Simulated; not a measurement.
All-electron atom: Bk III in [Rn] 5f9 (the NIST ground configuration). Method: scalar-relativistic Kohn-Sham, PBE, spin-polarised, spherical densities, point nucleus; open shells are filled with parallel spins first (spin-orbit coupling, left out, can overturn this in heavy ions); computed with a radial shooting solver on a logarithmic mesh with Libxc functionals.

Unscreened Slater integrals over Kohn-Sham orbitals (cm^-1). They are taken over the spin-up orbitals. Empty in this configuration: 7s.

\begin{tabular}{lr}
integral & value \\ \hline
F0(5f,5f) & 166300 \\
F2(5f,5f) & 81436 \\
F4(5f,5f) & 52785 \\
F6(5f,5f) & 38617 \\
F0(5f,6p) & 133530 \\
F2(5f,6p) & 59103 \\
G2(5f,6p) & 39850 \\
G4(5f,6p) & 29130 \\
F0(5f,6s) & 155080 \\
G3(5f,6s) & 49141 \\
F0(5f,7s) & 74592 \\
G3(5f,7s) & 4919.4 \\
F0(6p,6p) & 118920 \\
F2(6p,6p) & 64925 \\
F0(6p,6s) & 130810 \\
G1(6p,6s) & 79979 \\
F0(6p,7s) & 72022 \\
G1(6p,7s) & 8107.2 \\
F0(6s,6s) & 149030 \\
F0(6s,7s) & 73969 \\
G0(6s,7s) & 3171.6 \\
F0(7s,7s) & 59525 \\
\end{tabular}

Derived for the open shells (J is the average intra-shell exchange parameter used in DFT+U). 5f: F4/F2 = 0.648, F6/F2 = 0.474, J = (286 F2 + 195 F4 + 250 F6)/6435 = 6719 cm^-1.

Cost: the run behind this took 0.57 s of wall time on one thread of Arm Neoverse N1. The host was shared with other jobs, which can slow a run.
